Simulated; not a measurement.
C₂H₅FSSi, SMILES `F/C=C(\[SiH3])S`, charge 0, multiplicity 1.

Give a relaxed structure at PBE0-D4/def2-TZVP (the Gaussian-basis code of the program). (Best estimate.)

The program gave:
Cartesian coordinates in Å:
```
F 0.364 1.635 1.359
C -0.132 0.387 1.349
C -0.174 -0.312 0.223
Si 0.461 0.434 -1.380
S -0.800 -1.945 0.118
H -0.464 0.074 2.333
H 0.240 -0.572 -2.449
H 1.909 0.734 -1.268
H -0.286 1.675 -1.699
H -1.120 -2.110 1.415
```
Point group Cs.
This is one stationary point; other conformers may exist.

Wall time of a run on this molecule (10 atoms): PBE0-D4/def2-TZVP relaxation, 21 s. It ran on 4 threads of Arm Neoverse V2. The host was shared, so the time is rough. The program was a development build.
